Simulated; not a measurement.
All-electron atom: Se+ in [Ar] 3d10 4s2 4p3. All-electron calculation, Dirac Kohn-Sham, PBE, spin-unpolarised, spherical densities, point nucleus; open shells fill j = l - 1/2 first. Program: a radial shooting solver on a logarithmic mesh with Libxc functionals.

Unscreened Slater integrals over Kohn-Sham orbitals (eV). Large and small components are both included.

| integral | value |
|---|---|
| F0(4p3/2,4p3/2) | 11.518 |
| F2(4p3/2,4p3/2) | 6.0033 |
| F0(4p3/2,4p1/2) | 11.619 |
| G2(4p3/2,4p1/2) | 6.0510 |
| F0(4p3/2,4s1/2) | 12.582 |
| G1(4p3/2,4s1/2) | 8.2270 |
| F0(4p3/2,3d5/2) | 15.065 |
| F2(4p3/2,3d5/2) | 2.9787 |
| G1(4p3/2,3d5/2) | 1.0173 |
| G3(4p3/2,3d5/2) | 0.91699 |
| F0(4p1/2,4p1/2) | 11.723 |
| F0(4p1/2,4s1/2) | 12.719 |
| G1(4p1/2,4s1/2) | 8.4054 |
| F0(4p1/2,3d5/2) | 15.314 |
| G3(4p1/2,3d5/2) | 0.95961 |
| F0(4s1/2,4s1/2) | 14.049 |
| F0(4s1/2,3d5/2) | 17.940 |
| G2(4s1/2,3d5/2) | 1.5877 |
| F0(3d5/2,3d5/2) | 39.649 |
| F2(3d5/2,3d5/2) | 18.809 |
| F4(3d5/2,3d5/2) | 11.797 |

Cost: the calculation behind this took 0.15 s (wall time) on one thread of Arm Neoverse N1. The host was shared, so the time is rough.
